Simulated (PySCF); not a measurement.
## Working out the ionisation energy of Rn⁺

Rn⁺ [Xe] 4f14 5d10 6s2 6p5 (2P) → Rn²⁺ [Xe] 4f14 5d10 6s2 6p4 (3P). Computed with PySCF 2.14 in aug-cc-pwCVTZ-PP with ECP60MDF, with scalar relativity through the core potential. Frozen: 5s2 5p6 5d10. Energies in hartree (1 hartree = 27.21139 eV):

```csv
part,Rn⁺ (lower),Rn²⁺ (upper)
UHF,-287.148086,-286.456020
CCSD correlation,-0.125565,-0.097942
(T),-0.003519,-0.002294
```

**Question.** What does Hartree-Fock give?

**Answer.** (-286.456020) − (-287.148086) = 0.692066 hartree = 18.832 eV.

**Question.** What do CCSD and CCSD(T) give?

**Answer.** The CCSD correlation energies differ by 0.027623 hartree = 0.752 eV and the triples by 0.001225 hartree = 0.033 eV, so CCSD gives 19.584 eV and CCSD(T) 19.617 eV.

Reference: 18.99 ± 0.06 eV (theoretical estimate listed by NIST; NIST Atomic Spectra Database, ionization energies), between the lowest levels; spin-orbit coupling is absent from the calculation.

What remains against the reference includes basis incompleteness, the frozen core and higher excitations.
